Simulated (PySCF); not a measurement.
C3H9BeNO (SMILES C[O][Be][N](C)C), singlet, at a GFN2-xTB geometry (such geometries of metal compounds can be far from the true shape).

The PySCF input:
```python
from pyscf import gto, scf, dft, solvent

mol = gto.M(
    atom='''
Be    0.12577778   -0.08912325   -0.34684761
O     0.58033098   -0.40347963   -1.60809221
C     1.03902109   -0.71698390   -2.86196062
H     0.60786503   -0.03707552   -3.60569071
H     2.13147306   -0.63093891   -2.90211335
H     0.75957739   -1.74402313   -3.12484579
N    -0.38082871    0.26301010    1.05145553
C    -1.11072144    1.46241344    1.38395019
C    -0.19708409   -0.55692542    2.22443502
H    -2.10122197    1.21958368    1.79373383
H    -0.57284330    2.05413397    2.13795329
H    -1.24393564    2.07291132    0.49530614
H     0.36280201   -0.01502837    2.99960286
H    -1.16476496   -0.85084980    2.65477798
H     0.35379694   -1.45647850    1.96466765
''',
    basis='6-31g',
    verbose=4,
)

mf = dft.RKS(mol)
mf.xc = 'b3lyp'
mf.kernel()
```

Estimate the total energy that B3LYP/6-31G in PySCF returns for this input.

-264.4697 Eh

Give the Mulliken (on the basis functions themselves) charges in atom order at the level B3LYP/6-31G.

Be1 0.57, O2 -0.60, C3 -0.09, H4 0.13, H5 0.13, H6 0.13, N7 -0.56, C8 -0.23, C9 -0.23, H10 0.12, H11 0.12, H12 0.13, H13 0.12, H14 0.12, H15 0.13

What nuclear repulsion energy does B3LYP/6-31G give?

205.7702 Eh

Give the HOMO energy at the level B3LYP/6-31G.

-5.22 eV

Predict the number of basis functions from B3LYP/6-31G.

72
